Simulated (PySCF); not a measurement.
Choosing a molecule for a target property.

All species are isolated and taken at one optimised geometry (atoms past krypton carry core potentials, spin–orbit coupling is left out). Electronic properties by PySCF.

The conformers computed, where there is a choice (atom-mapped SMILES and torsion angles):
- `[SiH3:1][S:2][C@H:3]1[CH2:4][S:5][BH:6][S:7]1`: Si1–S2–C3–C4 -78°
- `[CH2:1]=[CH:2][CH2:3][NH:4][SiH2:5][AsH2:6]`: C1–C2–C3–N4 0°, C2–C3–N4–Si5 -83°, C3–N4–Si5–As6 -36°, H–As6–Si5–N4 177°, H–As6–Si5–N4 85°
- `[CH2:1]=[C:2]([CH3:3])[SiH2:4][CH2:5][SiH3:6]`: C1–C2–Si4–C5 119°, C2–Si4–C5–Si6 -178°

Question: Wanted: HOMO–LUMO gap below 10 eV (PBE0/def2-SVPD) and static isotropic polarisability below 80 au (PBE0/def2-SVPD), at PBE0-D3(BJ)/def2-SVP geometries. Which candidate meets both?
A. `[SiH3]S[C@H]1CSBS1`
B. `C[N]=[Nb]([F])([F])[F]`
C. `[BH+]F`
D. `C(CN[SiH2][AsH2])=C`

Answer: B. Computed values:
| species | HOMO–LUMO gap | static isotropic polarisability |
| --- | --- | --- |
| [SiH3]S[C@H]1CSBS1 | 5.99 eV | 124.1 au |
| C[N]=[Nb]([F])([F])[F] | 6.72 eV | 59.4 au |
| C(CN[SiH2][AsH2])=C | 6.92 eV | 105.3 au |
| [BH+]F | 12.58 eV | 10.0 au |

Question: Wanted: electronic spatial extent ⟨r²⟩ about the centre of nuclear charge below 1450 bohr² (PBE0/def2-SVPD) and lowest singlet excitation above 10 eV (TDDFT PBE0/def2-SVPD), at PBE0-D3(BJ)/def2-SVP geometries. Which candidate meets both?
A. `[BH+]F`
B. `C=C(C)[SiH2]C[SiH3]`
C. `[SiH3]S[C@H]1CSBS1`
D. `C=CCN[SiH2][AsH2]`

Answer: A. Computed values:
| species | electronic spatial extent ⟨r²⟩ about the centre of nuclear charge | lowest singlet excitation |
| --- | --- | --- |
| [BH+]F | 45 bohr² | 11.00 eV |
| C=C(C)[SiH2]C[SiH3] | 1436 bohr² | 6.52 eV |
| C=CCN[SiH2][AsH2] | 1462 bohr² | 5.70 eV |
| [SiH3]S[C@H]1CSBS1 | 1655 bohr² | 4.97 eV |

Question: Wanted: vertical ionisation energy between 8.7 eV and 10 eV (ΔSCF PBE0/def2-SVPD) and dipole moment above 1.1 D (PBE0/def2-SVPD), at PBE0-D3(BJ)/def2-SVP geometries. Which candidate meets both?
A. `[SiH3]S[C@H]1CSBS1`
B. `C=C(C)[SiH2]C[SiH3]`
C. `C=CCN[SiH2][AsH2]`
D. `C[N]=[Nb]([F])([F])[F]`

Answer: B. Computed values:
| species | vertical ionisation energy | dipole moment |
| --- | --- | --- |
| C=CCN[SiH2][AsH2] | 8.63 eV | 1.20 D |
| [SiH3]S[C@H]1CSBS1 | 8.84 eV | 0.95 D |
| C=C(C)[SiH2]C[SiH3] | 9.35 eV | 1.43 D |
| C[N]=[Nb]([F])([F])[F] | 10.29 eV | 2.09 D |

Timing: 5 timed runs behind this (TDDFT PBE0/def2-SVPD; inputs of 3 to 18 atoms) took 2 s to 4.4 min of wall time each (median 3 min), on one thread of Arm Neoverse V2 or Intel Xeon Platinum 8559C (where recorded). Some hosts were shared with other jobs.
